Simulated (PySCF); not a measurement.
# Levels along the 3-electron series

One electron added to the closed shell 1s2: EOM-EA-CCSD calculated with PySCF 2.14, two-component X2C-1e with screened spin-orbit coupling, each ion in its own even-tempered basis, nothing frozen, the virtual space cut to natural spinors and corrected at second order; no Breit or QED terms. Binding energy of 2s1/2 and energies of the other levels above it, in eV.

```json
{"ion": "Fm⁹⁷⁺", "2s1/2 binding": "40560.7", "2p1/2 − 2s1/2": "287.40", "2p3/2 − 2s1/2": "6724.4", "NIST ionisation energy": "40482.2 ± 1.1 (t)"}
{"ion": "Md⁹⁸⁺", "2s1/2 binding": "41618.4", "2p1/2 − 2s1/2": "289.45", "2p3/2 − 2s1/2": "7064.3", "NIST ionisation energy": "41548 ± 6 (t)"}
{"ion": "No⁹⁹⁺", "2s1/2 binding": "42700.5", "2p1/2 − 2s1/2": "290.93", "2p3/2 − 2s1/2": "7420.2", "NIST ionisation energy": "42632 ± 6 (t)"}
{"ion": "Lr¹⁰⁰⁺", "2s1/2 binding": "43807.7", "2p1/2 − 2s1/2": "291.35", "2p3/2 − 2s1/2": "7792.8", "NIST ionisation energy": "43759 ± 6 (t)"}
{"ion": "Rf¹⁰¹⁺", "2s1/2 binding": "44941.7", "2p1/2 − 2s1/2": "291.70", "2p3/2 − 2s1/2": "8183.8", "NIST ionisation energy": "n/a"}
{"ion": "Db¹⁰²⁺", "2s1/2 binding": "46102.5", "2p1/2 − 2s1/2": "290.83", "2p3/2 − 2s1/2": "8593.1", "NIST ionisation energy": "n/a"}
{"ion": "Sg¹⁰³⁺", "2s1/2 binding": "47291.4", "2p1/2 − 2s1/2": "288.76", "2p3/2 − 2s1/2": "9022.1", "NIST ionisation energy": "n/a"}
{"ion": "Bh¹⁰⁴⁺", "2s1/2 binding": "48510.0", "2p1/2 − 2s1/2": "286.05", "2p3/2 − 2s1/2": "9472.1", "NIST ionisation energy": "n/a"}
{"ion": "Hs¹⁰⁵⁺", "2s1/2 binding": "49757.8", "2p1/2 − 2s1/2": "280.94", "2p3/2 − 2s1/2": "9942.7", "NIST ionisation energy": "n/a"}
{"ion": "Mt¹⁰⁶⁺", "2s1/2 binding": "51037.5", "2p1/2 − 2s1/2": "274.52", "2p3/2 − 2s1/2": "10436.7", "NIST ionisation energy": "n/a"}
```

Each ion has its own basis, which adds noise of up to about 0.1 % of the binding energies along the series.

The 2p interval goes from 6437 to 10160 eV, as Z to the power 5.30; a hydrogen-like ion gives 4, and the power is higher where the screened charge Z − σ still grows faster than Z or where Zα is large.

NIST values marked (s) are semi-empirical, (t) theoretical.
